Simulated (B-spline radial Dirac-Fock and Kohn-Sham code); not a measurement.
Photoabsorption cross section of Fm⁴⁺ by shell

System: fermium as Fm⁴⁺ in the configuration [Rn] 5f10.

The run's input, task.json:

```json
{"items": [{
  "Z": 100,
  "q": 4,
  "cfg": [[1, 0, 2], [2, 0, 2], [2, 1, 6], [3, 0, 2], [3, 1, 6], [3, 2, 10], [4, 0, 2], [4, 1, 6], [4, 2, 10], [4, 3, 14], [5, 0, 2], [5, 1, 6], [5, 2, 10], [5, 3, 10], [6, 0, 2], [6, 1, 6]],
  "A": 257,
  "rrms": 5.8852,
  "do": ["binding", "quiet", "photo", "scan"],
  "hv": [25.2, 44.6, 47.8, 54.4, 61.5, 127.0, 141.0, 157.0, 298.0, 369.0, 559.0, 572.0, 826.0, 1580.0, 4020.0, 5710.0, 8610.0, 9990.0, 29700.0, 37500.0, 41900.0, 49100.0, 77700.0, 125000.0]
}]}
```

Command: `python xray_run.py task.json out`

The computed values come from an atomic code on a B-spline grid: a relativistic central-field model (Hartree-Slater potential of the initial state, Latter tail, multipole expansion of the photon field, Dirac-Fock thresholds).

Computed thresholds (eV): K 141975.6, L1 27641.5, L2 26697.9, L3 20923.4, M1 7272.4, M2 6842.7, M3 5472.8, M4 4812.1, M5 4551.8, N1 2016.1, N2 1816.7, N3 1441.7, N4 1128.8, N5 1062.2, N6 648.6, N7 630.7, O1 514.0, O2 430.1, O3 334.4, O4 209.4, O5 194.9, O6 58.48, O7 56.24, P1 115.4, P2 86.91, P3 69.23.

```
photon energy (eV)  total (b)  K (%)  L (%)  M (%)  N (%)  O (%)  P (%)
              61.5  1.408e+07      –      –      –      –  100.0      –
               127  1.036e+07      –      –      –      –   93.9    6.1
               141  6.799e+06      –      –      –      –   92.8    7.2
               157  3.978e+06      –      –      –      –   90.5    9.5
               298     568300      –      –      –      –   80.4   19.6
               369     852100      –      –      –      –   90.4    9.6
               559     873600      –      –      –      –   94.7    5.3
               572     860300      –      –      –      –   94.8    5.2
               826  4.059e+06      –      –      –   85.0   14.4    0.7
              1580  1.660e+06      –      –      –   86.0   13.3    0.7
              4020     220500      –      –      –   82.9   16.0    1.1
              5710     346200      –      –   72.3   22.6    4.7    0.4
              8610     136900      –      –   74.2   20.7    4.6    0.5
              9990      94520      –      –   74.2   20.6    4.7    0.5
             29700      21720      –   73.3   19.7    5.4    1.4    0.2
             37500      12060      –   73.8   19.3    5.3    1.4    0.2
             41900       9079      –   74.0   19.1    5.3    1.4    0.2
             49100       6029      –   74.3   18.9    5.2    1.4    0.2
             77700       1810      –   74.6   18.6    5.2    1.4    0.2
            125000      512.7      –   74.8   18.5    5.1    1.4    0.3
```

Run: 14 s of CPU time on 1 thread of Neoverse-N1 (shared host), peak memory 0.48 GiB.
